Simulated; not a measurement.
Two structures of CH₁₀Cl₂O₂Si₂, closed shell, reached by relaxing down either side of one saddle point (PBE0-D4/def2-TZVP). Energies are electronic, without zero-point energy. Computed with an electronic-structure code (basis: def2-TZVPP and def2-QZVPP); correlated methods freeze the cores. Extrapolation: Hartree–Fock as exp(−7.88 √X), correlation as X^−2.97. First:

```tsv
atom	x (Å)	y (Å)	z (Å)
Si1	-0.1520	1.4751	-0.2676
Si2	1.8790	0.3050	-0.2946
Cl3	-1.4293	0.6464	-1.6990
Cl4	0.2419	3.3894	-0.9456
C5	-1.0889	1.6276	1.3194
H6	-0.3989	-2.0083	0.2710
O7	-0.1572	-1.4085	1.0012
H8	-0.2302	-2.9069	-1.9551
O9	-0.9269	-2.6325	-1.3535
H10	2.3653	0.0459	1.0844
H11	1.7720	-0.9591	-1.0652
H12	2.8809	1.1693	-0.9798
H13	-1.3704	0.6334	1.6676
H14	-0.4589	2.1074	2.0727
H15	-1.9801	2.2401	1.1682
H16	0.2807	-1.9479	1.6620
H17	-1.2268	-1.7765	-1.6861
```

Second:

| atom | x (Å) | y (Å) | z (Å) |
| --- | --- | --- | --- |
| Si1 | -1.3090 | 0.4963 | 0.3933 |
| Si2 | 2.7242 | -0.1449 | -0.3117 |
| Cl3 | -3.2851 | -0.0895 | 0.4117 |
| Cl4 | -1.0397 | 1.4283 | -1.4297 |
| C5 | -0.9692 | 1.6661 | 1.7684 |
| H6 | -0.7663 | -1.5935 | -2.4452 |
| O7 | -0.3487 | -0.7979 | 0.4927 |
| H8 | 1.9666 | -0.5934 | -1.5065 |
| O9 | -0.9269 | -2.2442 | -1.7548 |
| H10 | 2.1210 | 1.0968 | 0.2328 |
| H11 | 2.7344 | -1.2087 | 0.7201 |
| H12 | 4.1235 | 0.1493 | -0.7222 |
| H13 | -1.1407 | 1.1702 | 2.7262 |
| H14 | 0.0711 | 1.9954 | 1.7241 |
| H15 | -1.6197 | 2.5392 | 1.7017 |
| H16 | -0.4619 | -1.4552 | -0.2244 |
| H17 | -1.8732 | -2.4141 | -1.7768 |

(1) Which bonds change from the first to the second?

(2) Give the saddle point's structure and its height above each. (To be estimated.)

No T1 diagnostic of these runs exceeds 0.012.

## Answers

(1) CH₆Cl₂Si₂ ([CH3][Si]([SiH3])([Cl])[Cl]) + H₂O + H₂O → CH₄Cl₂OSi ([CH3][Si]([OH])([Cl])[Cl]) + SiH₄ + H₂O; bonds formed: Si1–O7, Si2–H8, H6–O9; bonds broken: Si1–Si2, H6–O7, H8–O9.

(2) Computed: 206.3 kJ/mol above the first and 313.5 kJ/mol above the second (CCSD(T) at an estimated basis limit (MP2 extrapolated from triple and quadruple zeta, plus CCSD(T) − MP2 in triple zeta)).
```
17
angstrom
Si -0.5176 0.4880 0.0281
Si 1.9009 -0.0316 -0.5726
Cl -2.2409 0.1622 -1.1594
Cl 0.1066 2.2715 -1.0962
C -0.8973 1.4401 1.5891
H -0.4285 -2.0880 -0.5397
O -0.5132 -1.1234 0.7503
H 0.4461 -0.9899 -1.2397
O -0.1092 -2.0667 -1.5011
H 2.1358 0.7925 0.6447
H 2.5315 -1.3584 -0.3025
H 2.5016 0.5861 -1.7741
H -1.5056 0.8668 2.2933
H 0.0416 1.7013 2.0849
H -1.4098 2.3692 1.3403
H -1.1494 -1.2209 1.4645
H -0.8925 -1.7989 -2.0100
```

Labels in which every atom is bracketed show which atoms are joined, not bond orders.

For scale, one of the runs: CCSD(T)/def2-TZVPP, 401 basis functions, launched by `dft run in.yaml --threads 4 --pin off --events-out ev --progress --plain --max-ram 66560MiB --backend cuda --devices 0, --max-vram 37GiB`. Hardware: 4 CPU threads of an AMD EPYC 7R13 and a share of one NVIDIA H100, shared host. Wall time 25 s; peak host memory 1 GiB.
